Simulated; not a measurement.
Reaction R1 → P1 + P2, each structure at its B3LYP-D3(BJ)/def2-TZVP stationary point, reached from a drawn start (curvature not checked).
R1, CF6Si (SMILES F[C]F.F[Si](F)(F)F) (charge 0, multiplicity 1):
```xyz
8

Si     0.81166     0.81127     0.81209
F      1.72038     1.71904     1.71871
F      1.75104    -0.07701    -0.07560
F     -0.07573     1.75114    -0.07538
F     -0.07483    -0.07569     1.75353
C     -1.07784    -1.07019    -1.07284
F     -1.30671    -2.34161    -0.93175
F     -1.74788    -0.71694    -2.12865
```
P1, SiF4 (SMILES F[Si](F)(F)F) (charge 0, multiplicity 1):
```
atom    x (Å)    y (Å)    z (Å)
----  -------  -------  -------
Si     0.0000   0.0000   0.0000
F      0.9049   0.9049   0.9049
F      0.9049  -0.9049  -0.9049
F     -0.9049   0.9049  -0.9049
F     -0.9049  -0.9049   0.9049
```
P2, CF2 (SMILES F[C]F) (charge 0, multiplicity 1):
```xyz
3

C      0.0000     0.0000    -0.5305
F      1.0325     0.0000     0.2653
F     -1.0325     0.0000     0.2653
```

P less R. No zero-point or thermal terms. One arrangement of each flexible species, with no search for the lowest. R1 is a loose complex of SiF4 and CF2, so this is its dissociation energy. No counterpoise correction: basis-set superposition error makes the complex look too strongly bound, most of all for CCSD(T) in the double-zeta basis, and may be as large as the differences between levels.

Correlated levels freeze the cores.

The values were computed with an electronic-structure code. No computed number here is a measurement.

Total energies in hartree:

```json
[
 {"structure": "R1", "PBE/def2-TZVPPD": "-926.391808", "PBE0/def2-TZVPPD": "-926.412163", "CCSD(T)/aug-cc-pV(D+d)Z": "-925.197479"},
 {"structure": "P1", "PBE/def2-TZVPPD": "-688.811969", "PBE0/def2-TZVPPD": "-688.838924", "CCSD(T)/aug-cc-pV(D+d)Z": "-687.952709"},
 {"structure": "P2", "PBE/def2-TZVPPD": "-237.577131", "PBE0/def2-TZVPPD": "-237.570378", "CCSD(T)/aug-cc-pV(D+d)Z": "-237.239443"}
]
```

Q: Work out the reaction energy at each level in meV (1 hartree = 27211.38625 meV), and say how far PBE/def2-TZVPPD lies from CCSD(T)/aug-cc-pV(D+d)Z.

A: 
- PBE/def2-TZVPPD: (-688.811969) + (-237.577131) − (-926.391808) = 0.002708 hartree = 73.7 meV
- PBE0/def2-TZVPPD: (-688.838924) + (-237.570378) − (-926.412163) = 0.002861 hartree = 77.9 meV
- CCSD(T)/aug-cc-pV(D+d)Z: (-687.952709) + (-237.239443) − (-925.197479) = 0.005327 hartree = 145.0 meV
PBE/def2-TZVPPD less CCSD(T)/aug-cc-pV(D+d)Z: -71.3 meV. CCSD(T)/aug-cc-pV(D+d)Z is the level counted from, the highest shown, and no exact or measured value.
